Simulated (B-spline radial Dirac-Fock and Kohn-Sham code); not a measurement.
## Form factor and incoherent scattering function of Rf⁷⁴⁺

System: the Rf⁷⁴⁺ ion, 1s2 2s2 2p6 3s2 3p6 3d10 4s2 (predicted ground configuration).

Calculated with a radial B-spline solver, using configuration-average Dirac-Fock orbitals. f₀ is the Fourier transform of the spherical electron density, S the Waller-Hartree incoherent function, and s = sin θ/λ. The electron scattering factor follows from the Mott-Bethe formula f_e = 0.023934 Å⁻¹·(Z − f₀)/s².

| s (Å⁻¹) | f₀ | S | f_e (Å) |
| --- | --- | --- | --- |
| 0 | 30.000 | 0.000 | – |
| 0.05 | 29.992 | 0.009 | 708.524 |
| 0.1 | 29.968 | 0.037 | 177.189 |
| 0.15 | 29.927 | 0.083 | 78.794 |
| 0.2 | 29.870 | 0.146 | 44.355 |
| 0.25 | 29.798 | 0.227 | 28.415 |
| 0.3 | 29.710 | 0.325 | 19.756 |
| 0.35 | 29.606 | 0.439 | 14.535 |
| 0.4 | 29.488 | 0.568 | 11.146 |
| 0.45 | 29.354 | 0.712 | 8.823 |
| 0.5 | 29.206 | 0.869 | 7.160 |
| 0.6 | 28.869 | 1.221 | 4.995 |
| 0.7 | 28.479 | 1.615 | 3.689 |
| 0.8 | 28.041 | 2.042 | 2.841 |
| 0.9 | 27.558 | 2.496 | 2.259 |
| 1 | 27.036 | 2.969 | 1.842 |
| 1.1 | 26.479 | 3.453 | 1.533 |
| 1.2 | 25.893 | 3.945 | 1.298 |
| 1.4 | 24.651 | 4.932 | 0.969 |
| 1.6 | 23.346 | 5.910 | 0.754 |
| 1.8 | 22.014 | 6.870 | 0.606 |
| 2 | 20.682 | 7.809 | 0.499 |
| 2.5 | 17.497 | 10.063 | 0.331 |
| 3 | 14.679 | 12.135 | 0.238 |
| 3.5 | 12.304 | 13.968 | 0.179 |
| 4 | 10.373 | 15.574 | 0.140 |
| 5 | 7.680 | 18.299 | 0.092 |
| 6 | 6.153 | 20.512 | 0.065 |

f₀ starts at the number of electrons, 30, and has fallen to half at s ≈ 2.94 Å⁻¹. The sum of ⟨r²⟩ over the electrons is 0.4410 bohr². For an ion f_e diverges as s goes to zero, because of the net charge.
